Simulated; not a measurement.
Program: an electronic-structure code. Geometries: PBE0-D4/def2-TZVP. ΔE: electronic, gas phase. CBS: MP2 limit from def2 TZ/QZ plus the TZ coupled-cluster correction, frozen cores. DFT in def2-TZVPP. B3LYP here is the variant with VWN-RPA as its local correlation; programs differ in this. def2 core potentials past Kr. For Y outer-core shells are correlated without core-valence functions, which leaves a few kJ/mol of doubt a bond. One conformer a species, not always the lowest.

`CCC(C)S` + `[OH][Y]([OH])[OH]` → `C[O][Y]([OH])[OH]` + `CC(C)S`  (substitution at a C–C bond)

`CCC(C)S`:

Cartesian coordinates in Å:
```
C 1.539 -0.517 1.034
C 0.688 -0.445 -0.220
C -0.689 0.173 -0.025
C -1.507 0.125 -1.303
S -0.628 1.926 0.484
H 2.469 -1.056 0.845
H 1.807 0.480 1.392
H 1.013 -1.037 1.841
H 0.535 -1.459 -0.611
H 1.215 0.115 -0.999
H -1.222 -0.369 0.762
H -2.511 0.525 -1.151
H -1.025 0.705 -2.095
H -1.596 -0.908 -1.651
H -0.088 1.742 1.698
```

`[OH][Y]([OH])[OH]`:

Cartesian coordinates in Å:
```
O 0.678 -1.131 -1.540
Y 0.000 0.000 0.000
O -1.927 -0.167 0.609
O 1.249 1.298 0.932
H 0.998 -1.662 -2.263
H -2.832 -0.246 0.893
H 1.834 1.907 1.370
```

`C[O][Y]([OH])[OH]`:

Cartesian coordinates in Å:
```
C 0.433 -1.214 -1.806
O 0.172 -0.463 -0.673
Y -0.230 0.651 0.972
O 0.795 0.306 2.689
O -1.653 2.095 0.876
H -0.176 -0.883 -2.659
H 0.218 -2.278 -1.640
H 1.487 -1.137 -2.103
H 1.272 0.147 3.497
H -2.318 2.776 0.847
```

`CC(C)S`:

Z-matrix (Å, degrees):
```
C
C 1 1.518
H 1 1.090 2 111.4
H 1 1.094 2 110.6 3 120.1
H 1 1.094 2 110.4 3 -120.8
C 2 1.518 1 112.3 3 178.7
S 2 1.822 1 111.9 3 -54.5
H 2 1.095 1 109.0 3 57.8
H 6 1.094 2 110.6 1 61.2
H 6 1.095 2 110.4 1 -57.9
H 6 1.090 2 111.4 1 -178.7
H 7 1.344 2 96.4 1 -63.5
```

**Question.** Is it downhill or uphill in electronic energy at CCSD(T)/CBS, and by how much? (Best estimate.)

**Answer.** The calculation gave: Uphill: ΔE = +56.2 kJ/mol.

**Question.** What do these levels give: B3LYP-D4, r2SCAN, LC-ωPBE, MP2/def2-SVP, HF/def2-TZVPP, SCS-MP2/def2-QZVPP? (Best estimate.)

**Answer.** Computed: B3LYP-D4 45.3, r2SCAN 48.0, LC-ωPBE 50.4, MP2/def2-SVP 47.4, HF/def2-TZVPP 38.6, SCS-MP2/def2-QZVPP 54.0 kJ/mol.

Largest T1 diagnostic among the species: 0.014.

Leaving LDA and LC-ωPBE aside and taking each functional with its dispersion term where it has one, the values, not all of them listed here, spread over 10.2 kJ/mol, from BLYP-D4 to PBE-QIDH. LDA lies +8.8 kJ/mol from PBE without D4. At CCSD(T), def2-SVP lies −15.6 kJ/mol from the extrapolated value and def2-TZVPP −4.4 kJ/mol. From PBE to PBE0 (25 % exact exchange), in def2-TZVPP and without D4, ΔE moves by +3.5 kJ/mol.

Wall times of runs on species here (7 to 15 atoms): BLYP-D4/def2-TZVPP single point (4 runs), 1.2 to 2.9 s each; LC-wPBE/def2-TZVPP single point (3 runs), 1.6 to 3.6 s each; B3LYP-D4/def2-TZVPP single point (4 runs), 2.3 to 7 s each; MP2/def2-QZVPP single point (4 runs), 7 to 42 s each; PBE0-D4/def2-TZVP relaxation (4 runs), 10 to 29 s each; CCSD(T)/def2-TZVPP single point (4 runs), 59 s to 5.2 min each. They ran on 4 threads of Arm Neoverse V1 or Intel Xeon (where recorded). Some hosts were shared with other jobs. The program was a development build.
